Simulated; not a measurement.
Total energies of `C[O][Zr]([OH])([OH])[OH]`.

```xyz
12

C     1.0695   -0.5829   -1.9904
O     0.4350   -0.2368   -0.8089
Zr   -0.4449    0.2423    0.8283
O     0.7090   -0.1978    2.3146
O    -0.8079    2.1403    0.8152
O    -2.1007   -0.7446    0.9644
H     2.0834   -0.9500   -1.7938
H     1.1433    0.2822   -2.6595
H     0.5157   -1.3719   -2.5120
H     1.1551   -0.6426    3.0273
H    -0.7492    3.0847    0.9119
H    -3.0082   -1.0230    0.9029
```

Charge 0, multiplicity 1. Correlated methods include outer-core shells of Zr, which these sets cover unevenly. Zr takes the def2 core potential. The structure was optimised at the PBE0-D4/def2-TZVP level. It is one conformer, not always the lowest. Basis def2-TZVPP, the Gaussian-basis code of the program.

RPA on PBE orbitals: Hartree–Fock energy of these orbitals -387.67022 Eh, correlation -2.27100 Eh (frozen core).

```csv
functional,energy without D4 (Eh),D4 term (kJ/mol)
LDA (SPW92),-387.44483,–
revPBE,-390.00681,-59.9
r2SCAN,-389.93754,-5.9
B97M-V,-389.99850,–
PBE0,-389.69585,-19.1
B3LYP,-390.10824,-35.4
BHLYP,-389.81567,-29.1
CAM-B3LYP,-389.93473,-19.6
ωB97X-V,-389.93662,–
ωB97M-V,-389.88714,–
```

Question: Give the same for PBE, BLYP, r2SCANh, r2SCAN0, HSE06 (plane-wave form), LC-ωPBE, B2PLYP, PBE-QIDH. (An estimate is asked.)

Answer: The calculation gave: 
```tsv
functional	energy without D4 (Eh)	D4 term (kJ/mol)
PBE	-389.72346	-22.2
BLYP	-389.99287	-46.7
r2SCANh	-389.89894	-6.3
r2SCAN0	-389.84320	-6.9
HSE06 (plane-wave form)	-389.67863	-18.0
LC-ωPBE	-389.90254	–
B2PLYP	-389.77464	–
PBE-QIDH	-389.59646	–
```

B3LYP takes the VWN-RPA correlation (the form of Gaussian; ORCA's B3LYP/G). HSE06 is the plane-wave form, built on full-range PBE exchange. The double hybrids freeze the cores in their second-order part.

LC-ωPBE has ω = 0.4 bohr⁻¹.

Wall-clock times of runs on this molecule (12 atoms): LC-wPBE/def2-TZVPP single point, 3.6 s; PBE0-D4/def2-TZVPP single point, 4 s; wB97X-V/def2-TZVPP single point, 12 s; wB97M-V/def2-TZVPP single point, 17 s; PBE0-D4/def2-TZVP relaxation, 1.8 min; PBE0-D4/def2-TZVP vibrational analysis, 3.7 min. They ran on 4 threads of Arm Neoverse V2. The hosts were shared, so the times are rough. The program was a development build.
